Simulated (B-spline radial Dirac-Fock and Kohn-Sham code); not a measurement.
**Photoabsorption cross section of Pa⁵⁺ by shell**

System: the Pa⁵⁺ ion, [Xe] 4f14 5d10 6s2 6p6.

Model: Dirac-Hartree-Slater photoionisation with all multipoles and Dirac-Fock thresholds. Program: a radial atomic solver.

Computed thresholds (eV): K 112657.3, L1 21178.8, L2 20377.6, L3 16795.1, M1 5437.6, M2 5076.4, M3 4246.1, M4 3675.6, M5 3508.5, N1 1456.9, N2 1294.2, N3 1077.1, N4 816.6, N5 776.5, N6 432.4, N7 422.5, O1 376.7, O2 311.8, O3 261.4, O4 162.3, O5 154.7, P1 105.2, P2 82.85, P3 72.53.

```
photon energy (eV)  total (b)  K (%)  L (%)  M (%)  N (%)  O (%)  P (%)
               105     570600      –      –      –      –      –  100.0
              1000  2.482e+06      –      –      –   90.4    8.9    0.8
              1100  2.240e+06      –      –      –   90.6    8.7    0.8
              1660  1.042e+06      –      –      –   88.9   10.3    0.9
              2000     705600      –      –      –   88.0   11.1    1.0
            2984.4     291800      –      –      –   85.9   12.9    1.2
              6000     237100      –      –   76.1   19.8    3.7    0.4
             13700      29540      –      –   75.5   19.6    4.3    0.6
             25200      23430      –   74.3   19.3    5.1    1.2    0.2
             25300      23190      –   74.3   19.3    5.1    1.2    0.2
             30000      14960      –   74.6   19.0    5.0    1.2    0.2
           59318.2       2471      –   75.3   18.4    4.9    1.2    0.2
             80000       1104      –   75.4   18.3    4.9    1.2    0.2
            100000      603.4      –   75.4   18.3    4.9    1.2    0.2
            118000       1650   76.7   17.6    4.3    1.1    0.3    0.1
```
